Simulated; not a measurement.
The same ligand exchange along the group B, Al, Ga, In.

Isolated molecules relaxed with PBE0-D4/def2-TZVP; ΔE leaves out vibrations. CCSD(T)/CBS is the MP2 limit (def2-TZVPP, def2-QZVPP) plus CCSD(T) − MP2 in def2-TZVPP, frozen cores. This one scheme is used for every species. Elements past krypton have def2 core potentials. For Ga, In outer-core shells are correlated without core-valence functions, which leaves a few kJ/mol of doubt a bond. Scalar relativity is left out up to krypton.

Q: Order these by ΔE at CCSD(T)/CBS, lowest first. (An estimate is asked.)
A. `C[N](C)[AlH2]` + `O[SiH3]` → `[AlH2][O][SiH3]` + `CNC`
B. `C[N](C)[InH2]` + `O[SiH3]` → `[SiH3][O][InH2]` + `CNC`
C. `C[N](C)[GaH2]` + `O[SiH3]` → `[SiH3][O][GaH2]` + `CNC`
D. `BN(C)C` + `O[SiH3]` → `BO[SiH3]` + `CNC`

A: A (-15.9 kcal/mol), B (-9.3 kcal/mol), C (-5.9 kcal/mol), D (+5.9 kcal/mol).

Largest T1 diagnostic: 0.017, for `C[N](C)[InH2]`.

Wall times of runs on species here: PBE0-D4/def2-TZVP vibrational analysis (10 runs), 22 s to 5.2 min each. They ran on 2 to 4 threads of various Arm Neoverse and Intel Xeon processors (where recorded). Some shared hosts; development build.
